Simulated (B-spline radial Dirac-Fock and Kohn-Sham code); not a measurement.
Cm⁶⁺: M5-N67N67 lines in intermediate coupling

System: the Cm⁶⁺ ion, configuration [Rn] 5f4, inside a Watson sphere of charge -6 and radius 1.8 Å (a model of the Madelung potential; inside it an electron's potential energy is raised by 48.0 eV).

Level of theory: Dirac-Fock energy differences between relaxed states, corrected for Breit and QED terms; an atomic code on a B-spline grid. The two-hole levels come from diagonalising the Coulomb interaction among the jj configurations; intensities are independent-particle Coulomb rates. Kinetic energies are from the vacuum level. No correlation. Open outer shells are spectators and are not coupled to the holes.

| kinetic energy (eV) | J | leading jj holes (weight) | leading LS term (weight) | intensity (%) |
| --- | --- | --- | --- | --- |
| 2928.0 | 0 | N6N6 (0.94) | ¹S0 (0.67) | 0.2 |
| 2940.9 | 2 | N6N6 (0.94) | ¹D2 (0.47) | 1.0 |
| 2946.4 | 4 | N6N6 (0.99) | ³H4 (0.67) | 0.7 |
| 2950.2 | 1 | N6N7 (1.00) | ³P1 (1.00) | 0.3 |
| 2952.0 | 6 | N6N7 (0.97) | ¹I6 (0.95) | 42.8 |
| 2953.7 | 2 | N6N7 (0.91) | ³P2 (0.57) | 1.4 |
| 2958.1 | 0 | N7N7 (0.94) | ³P0 (0.67) | 0.5 |
| 2959.1 | 3 | N6N7 (1.00) | ³F3 (1.00) | 2.8 |
| 2959.5 | 4 | N6N7 (0.99) | ³F4 (0.36) | 6.6 |
| 2961.5 | 5 | N6N7 (1.00) | ³H5 (1.00) | 9.2 |
| 2967.4 | 2 | N7N7 (0.96) | ¹D2 (0.53) | 3.6 |
| 2973.2 | 4 | N7N7 (1.00) | ³F4 (0.60) | 9.2 |
| 2974.8 | 6 | N7N7 (0.97) | ³H6 (0.95) | 21.7 |

The strongest line, by its leading LS label ¹I6, lies at 2952.0 eV. The mean weight of the leading component is 0.97 in jj and 0.73 in LS coupling, so jj labels describe these levels better.

Values without a named source are computed, but for edge energies of neutral atoms, which are taken from tables.
